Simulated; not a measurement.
`O[SiH](F)CCl`. Charge 0, multiplicity 1.

```csv
atom,x (Å),y (Å),z (Å)
O1,-0.303,-1.635,0.789
Si2,0.178,-0.709,-0.455
F3,1.758,-0.782,-0.657
C4,-0.243,1.091,-0.145
Cl5,0.258,1.522,1.519
H6,-0.146,-1.291,1.672
H7,-0.461,-1.237,-1.675
H8,-1.315,1.275,-0.220
H9,0.275,1.765,-0.828
```

Question: What are the harmonic wavenumbers in cm⁻¹ at PBE0-D4/def2-TZVP (finite differences of forces, unscaled)? (Estimate.)

Answer: The calculation gave: 64, 134, 222, 291, 360, 396, 617, 711, 769, 788, 844, 896, 902, 982, 1124, 1200, 1429, 2279, 3090, 3154, 3888.

Question: Is this a minimum?

Answer: Yes, all 21 modes are real.

Question: Give the ideal-gas thermochemistry at 298.15 K and 1 bar (rigid rotor, harmonic oscillator; point group C1, symmetry number 1).

Answer: Zero-point energy 144.4 kJ/mol; H(298) − E = 164.3 kJ/mol; entropy 343.3 J/(mol·K), of which translation 168.0, rotation 114.5, vibration 60.9; G(298) − E = 61.9 kJ/mol. Modes under 100 cm⁻¹ are hindered rotations or soft bends, so the harmonic entropy is rough.

Question: And at 400, 500, 600, 800 and 1000 K?

Answer: 
```tsv
T (K)	H − E (kJ/mol)	S (J/mol/K)	G − E (kJ/mol)
400	175.5	375.7	25.2
500	188.2	404.0	-13.8
600	202.2	429.4	-55.5
800	232.6	473.1	-145.9
1000	265.6	509.8	-244.2
```

Wall times of runs on this molecule (9 atoms): PBE0-D4/def2-TZVP relaxation, 29 s; PBE0-D4/def2-TZVP vibrational analysis, 2 min. They ran on 4 threads of Arm Neoverse V1 (where recorded). Some hosts were shared with other jobs. The program was a development build.
